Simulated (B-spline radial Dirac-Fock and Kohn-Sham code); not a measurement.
## Magnetic form factor of the 5f shell of Pu

System: neutral plutonium in the configuration [Rn] 5f6 7s2.

These are calculated numbers from a radial atomic solver; the model is Dirac-Fock orbitals of the configuration average with a finite nucleus. ⟨j_K⟩ is the integral of the 5f radial density with the spherical Bessel function j_K(4πsr), s = sin θ/λ.

```tsv
s (Å⁻¹)	⟨j0⟩	⟨j2⟩	⟨j4⟩	⟨j6⟩
0	1.0000	0.0000	0.0000	0.0000
0.05	0.9570	0.0170	0.0002	0.0000
0.1	0.8428	0.0596	0.0023	0.0001
0.15	0.6905	0.1106	0.0089	0.0007
0.2	0.5311	0.1553	0.0204	0.0025
0.25	0.3852	0.1864	0.0353	0.0058
0.3	0.2627	0.2021	0.0515	0.0108
0.35	0.1663	0.2041	0.0668	0.0170
0.4	0.0946	0.1955	0.0800	0.0240
0.45	0.0442	0.1794	0.0902	0.0313
0.5	0.0111	0.1589	0.0970	0.0383
0.6	-0.0185	0.1136	0.1011	0.0504
0.7	-0.0200	0.0722	0.0949	0.0585
0.8	-0.0102	0.0401	0.0824	0.0620
0.9	0.0017	0.0181	0.0669	0.0615
1	0.0115	0.0049	0.0513	0.0579
1.1	0.0178	-0.0018	0.0371	0.0521
1.2	0.0207	-0.0039	0.0252	0.0451
1.4	0.0195	-0.0012	0.0089	0.0306
1.6	0.0138	0.0039	0.0011	0.0181
```

Radial moments of the shell: ⟨r²⟩ = 2.412, ⟨r⁴⟩ = 14.50, ⟨r⁶⟩ = 206.1 in powers of bohr.
